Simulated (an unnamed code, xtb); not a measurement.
One start relaxed at several levels (xtb for GFN2-xTB, else the unnamed code in def2-TZVP; the unnamed code runs unrestricted): Al(Me)2 (intended: SMILES [CH3][Al][CH3]), every atom displaced at random, sigma 0.10 A.

```xyz
9

Al     0.3460     0.9071     0.1246
C     -0.6466     0.2061    -1.5066
H      0.0138     0.5210    -2.6826
H     -1.5303     0.8368    -1.9727
H     -0.8773    -0.6478    -1.6529
C      0.5372    -0.4203     1.5958
H      1.4754    -1.0962     1.3773
H     -0.2997    -0.7755     2.1182
H      0.9817     0.4687     2.5990
```
Charge 0, spin multiplicity 2.

Saddle points are followed down their imaginary modes. Bonds are judged by distance (1.2 times the sum of covalent radii, 1.32 for bridging hydrogen, 1.5 where pieces are held stiffly; atoms across a flat four-ring of two O, N, S or halogen bridges, and doubly bridged s-block atoms, are not joined).

The multiplicity alone is fixed; the levels may sit in different spatial states.

```csv
level,first stationary point,lowering from it (kcal/mol),final structure,point group,Al–C bonds (Å),C–H bonds (Å),lowest mode (cm⁻¹),"rough cost (core-s, shared machine)"
GFN2-xTB,"first-order saddle, 50i cm⁻¹",0.1,same bonds,C2v,2.018,1.097,39,-
PBE,minimum,0.0,same bonds,C2v,1.985,1.098 to 1.104,34,400
B3LYP (VWN5),minimum,0.0,same bonds,C2v,1.981,1.091 to 1.096,44,500
```

GFN2-xTB: Another start of this set ends 5.40 kcal/mol lower at this level (C[CH][AlH2]; Cs).
GFN2-xTB: This xTB method has no spin polarisation; the multiplicity only sets the occupations.
PBE, B3LYP (VWN5): At the end point <S²> = 0.75.
